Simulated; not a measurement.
## Reading a saddle point

A first-order saddle point of CH₁₀N₂Si, singlet, PBE0-D4/def2-TZVP, with one imaginary mode of 1464i cm⁻¹:

```xyz
14
angstrom
Si -0.0945 -0.1423 -0.7181
C 1.1388 -0.9419 0.9956
H -0.9620 -1.3149 -1.0437
H 1.1862 -0.4637 -1.4369
N -0.2849 1.3902 -1.4771
H -0.1079 -0.3333 1.1380
N -1.1640 0.3353 0.7891
H 2.0248 -0.3129 0.8964
H 1.3103 -1.8907 0.4838
H 1.0219 -1.1760 2.0650
H 0.2758 1.6303 -2.2773
H -1.0754 2.0001 -1.3557
H -2.0848 -0.0798 0.8444
H -1.1844 1.2994 1.0963
```

Basis: def2-TZVPP and def2-QZVPP; cores frozen in the correlated methods. Extrapolation: Hartree–Fock as exp(−7.88 √X), correlation as X^−2.97.

(1) Which contacts change along the imaginary mode, and what lies on either side? (A judgement: the text doesn't fix the answer.)

(2) Which side is lower, and how far does the saddle lie above each? (To be estimated.)

T1 diagnostic: at most 0.011.

## Answers

(1) The calculation gives: The step is CH₇NSi ([CH3][SiH2][NH2]) + NH₃ → SiN₂H₆ ([NH2][SiH2][NH2]) + CH₄, with the molecules in contact on both sides. Shortening one way: Si1–N7, C2–H6; lengthening the same way: Si1–C2, H6–N7.
| pair | one side (Å) | saddle (Å) | other side (Å) |
| --- | --- | --- | --- |
| Si1–N7 | 4.14 | 1.91 | 1.71 |
| C2–H6 | 3.97 | 1.39 | 1.09 |
| Si1–C2 | 1.87 | 2.26 | 4.29 |
| H6–N7 | 1.01 | 1.30 | 2.87 |

(2) The calculation gives: The side with Si1–N7, C2–H6 short is lower by 12.41 kcal/mol; the saddle lies 66.29 kcal/mol above it and 53.88 kcal/mol above the other (CCSD(T) at an estimated basis limit (MP2 extrapolated from triple and quadruple zeta, plus CCSD(T) − MP2 in triple zeta); electronic energies).

Labels in which every atom is bracketed show which atoms are joined, not bond orders.

For scale, one of the runs: CCSD(T)/def2-TZVPP, 275 basis functions, launched by `dft run in.yaml --threads 8 --pin off --events-out ev --progress --plain --max-ram 19148MiB`. Time: 29 s of wall clock on 8 CPU threads of an AMD EPYC 9R45; the host was shared. Peak host memory: 7.6 GiB.
